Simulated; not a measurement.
Results of a calculation; reference values are marked as such.
Po II, configuration [Hg] 6p3 (the NIST ground configuration).

Code: a radial shooting solver on a logarithmic mesh with Libxc functionals. Model: scalar-relativistic Kohn-Sham, r2SCAN, spin-unpolarised, spherical densities, finite nucleus; meta-GGA in the generalised Kohn-Sham scheme; Fermi nuclear charge, rms radius 5.5628 fm.

Energy parts (hartree):
part                       energy
total                 -22187.7231
kinetic                25239.1809
electron-nucleus      -55486.1876
Hartree                 8462.3745
exchange-correlation    -403.0909

Orbitals (lengths in bohr, moments of r in powers of bohr; <r^-3> diverges for s and p1/2):
1s: occ. 2; eigenvalue (hartree) -3429.885; <r> 0.01554
2s: occ. 2; eigenvalue (hartree) -620.4731; <r> 0.06538
2p: occ. 6; eigenvalue (hartree) -529.3693; <r^-3> 32580; <r> 0.05968
3s: occ. 2; eigenvalue (hartree) -151.2926; <r> 0.1686
3p: occ. 6; eigenvalue (hartree) -125.2480; <r^-3> 7648; <r> 0.1710
3d: occ. 10; eigenvalue (hartree) -99.40022; <r^-3> 910.7; <r> 0.1552
4s: occ. 2; eigenvalue (hartree) -35.70498; <r> 0.3700
4p: occ. 6; eigenvalue (hartree) -27.13803; <r^-3> 1903; <r> 0.3950
4d: occ. 10; eigenvalue (hartree) -17.41014; <r^-3> 202.2; <r> 0.4141
4f: occ. 14; eigenvalue (hartree) -6.75164; <r^-3> 42.04; <r> 0.4291
5s: occ. 2; eigenvalue (hartree) -6.74982; <r> 0.8120
5p: occ. 6; eigenvalue (hartree) -4.31495; <r^-3> 370.9; <r> 0.9220
5d: occ. 10; eigenvalue (hartree) -1.56978; <r^-3> 27.58; <r> 1.171
6s: occ. 2; eigenvalue (hartree) -0.93766; <r> 2.031
6p: occ. 3; eigenvalue (hartree) -0.48279; <r^-3> 38.74; <r> 2.608

The highest occupied level is 6p at -13.137 eV. The density falls to 0.001 e/bohr^3 at r = 4.35 bohr. The electron density at the nucleus is 3.486e+06 e/bohr^3 (large components only). For comparison, the ionisation energy in NIST's Atomic Spectra Database is 19 eV (semi-empirical). In exact Kohn-Sham theory the highest level is minus the ionisation energy, but local and semilocal functionals leave it too shallow, through self-interaction and a potential that decays too fast; potentials with the right tail come closer.

Beside tabulated values, note that spin-unpolarised runs miss the spin-polarisation part of the exchange energy of open shells, and scalar-relativistic runs lack spin-orbit coupling.

Run time: the calculation behind this took 0.2 s on one thread (processor not recorded).
